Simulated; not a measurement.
The numbers below are computed, except where a source is named.
Problem. Coulomb parameter of the 5f shell of the thorium ion Th+ in the model configuration [Rn] 5f1 6d1 7s1, as a second difference U = [E(n + 0.5) + E(n - 0.5) - 2 E(n)] / (0.5)^2 with all orbitals relaxed. "Bare": the charge of the atom changes with n. "Screened": the 7s shell takes up the change at fixed total charge, which measures U(5f,5f) + U(7s,7s) - 2 U(5f,7s). Code: a radial shooting solver on a logarithmic mesh with Libxc functionals. Model: scalar-relativistic Kohn-Sham, PBE, spin-unpolarised, spherical densities, point nucleus. Estimate both.

Solution. U(bare) = 9.903 eV, U(screened by 7s) = 2.564 eV, against the Slater integral F0(5f,5f) = 14.711 eV with frozen orbitals.

Time and hardware: 5 timed runs behind this took 0.27 to 0.29 s of wall time each (median 0.27 s), on one thread (processor not recorded).
